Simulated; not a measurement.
Start from `NC(F)[SiH3]` and change one atom or group to get `FC([SiH3])[TeH]`.

PBE0-D4/def2-TZVP geometries, multiplicity 1. Each molecule was computed in one conformer, which needn't be the lowest.

Elements past krypton have def2 core potentials.

```tsv
property	`NC(F)[SiH3]`
HOMO–LUMO gap (PBE0/def2-TZVPP) / eV	8.54
size of the dipole moment (B3LYP/def2-TZVPP) / D	1.26
HOMO energy (B3LYP/def2-TZVPP) / eV	-7.75
HOMO energy (ωB97M-V/def2-TZVPP) / eV	-10.38
LUMO energy (PBE/def2-TZVPP) / eV	-0.28
LUMO energy (PBE0/def2-TZVPP) / eV	0.54
```

Task: Give the same properties after the change, and the shifts. (Estimate.)

Result: Computed: 
| property | `FC([SiH3])[TeH]` | shift |
| --- | --- | --- |
| HOMO–LUMO gap (PBE0/def2-TZVPP) / eV | 5.60 | -2.94 |
| size of the dipole moment (B3LYP/def2-TZVPP) / D | 1.36 | 0.10 |
| HOMO energy (B3LYP/def2-TZVPP) / eV | -6.42 | 1.33 |
| HOMO energy (ωB97M-V/def2-TZVPP) / eV | -8.75 | 1.63 |
| LUMO energy (PBE/def2-TZVPP) / eV | -1.85 | -1.57 |
| LUMO energy (PBE0/def2-TZVPP) / eV | -1.04 | -1.58 |

With PBE0 the HOMO rises by 1.36 eV and the LUMO falls by 1.58 eV, so the gap narrows by about 2.94 eV. PBE moves the HOMO by 0.90 eV and ωB97M-V by 1.63 eV. The zero-point energy changes by -55.7 kJ/mol with -3 modes. Dipoles are sizes alone; their direction can turn.

B3LYP here is the variant with VWN-RPA as its local correlation; programs differ in this.

Spin–orbit coupling is left out; it splits and shifts lone-pair levels of the heavy atoms by tenths of an eV.

Positive LUMOs are unbound, so they and the gaps depend on the basis.

Wall-clock times of runs on species here (9 to 10 atoms): PBE0-D4/def2-TZVPP single point (2 runs), 3.7 to 4.2 s each; B97M-V/def2-TZVPP single point (2 runs), 7.5 to 12 s each; wB97M-V/def2-TZVPP single point (2 runs), 10 to 15 s each; PBE0-D4/def2-TZVP relaxation (2 runs), 27 to 31 s each; PBE0-D4/def2-TZVP vibrational analysis (2 runs), 2.5 to 2.8 min each. They ran on 2 to 4 threads of Arm Neoverse V1 or virtual AMD Turin. The hosts were shared, and the program was a development build.
